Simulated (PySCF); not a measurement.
H2N, doublet, at a GFN2-xTB geometry; HF/def2-SVP in PySCF.

Starting point, a job that works:

Here is a job for PySCF.
```python
from pyscf import gto, scf

mol = gto.M(
    atom='''
N     0.00669643    0.12471327    0.03430287
H    -0.85214990   -0.39082144   -0.12434158
H     0.80527491   -0.48217148   -0.11577850
''',
    basis='def2-svp',
    spin=1,
    verbose=4,
)

mf = scf.UHF(mol)
mf.kernel()
```

It converges to -55.51659 Eh.

Edit:
```diff
     spin=1,
+    max_memory=4,
 )
```

Problem. Predict the outcome of the edited job.

Solution. max_memory was typed in GB, but PySCF reads MB. The program accepts it and gives the same energy as the correct input, -55.51659 Eh, so here the slip does no harm.

Edit:
```diff
     atom='''
-N     0.00669643    0.12471327    0.03430287
-H    -0.85214990   -0.39082144   -0.12434158
-H     0.80527491   -0.48217148   -0.11577850
+N     0.01265442    0.23567392    0.06482303
+H    -1.61032993   -0.73854549   -0.23497153
+H     1.52174903   -0.91117204   -0.21878966
 ''',
```

Problem. What happens when this is run?

Solution. Coordinates in bohr were typed where the program reads ångström. The run ends without an error, but with the wrong result: -55.17568 Eh against -55.51659 Eh for the correct input (213.9 kcal/mol). Signs: nuclear repulsion 4.03 Eh in place of 7.62 Eh; <S^2> 0.82 in place of 0.76.

Edit:
```diff
     basis='def2-svp',
-    spin=1,
+    spin=3,
 )
```

Problem. What happens when this is run?

Solution. The spin was typed as 3, another state of the same parity. The run ends without an error, but with the wrong result: -55.25995 Eh against -55.51659 Eh for the correct input (161.0 kcal/mol). Signs: electrons (alpha, beta) 6, 3 in place of 5, 4; <S^2> 3.76 in place of 0.76.

Edit:
```diff
+H    -0.85214990   -0.39082144   -0.12434158
```

Problem. What does the program do after this edit?

Solution. The line of atom 2 was pasted twice. The program stops before any SCF cycle: `RuntimeError: Electron number 10 and spin 1 are not consistent`.
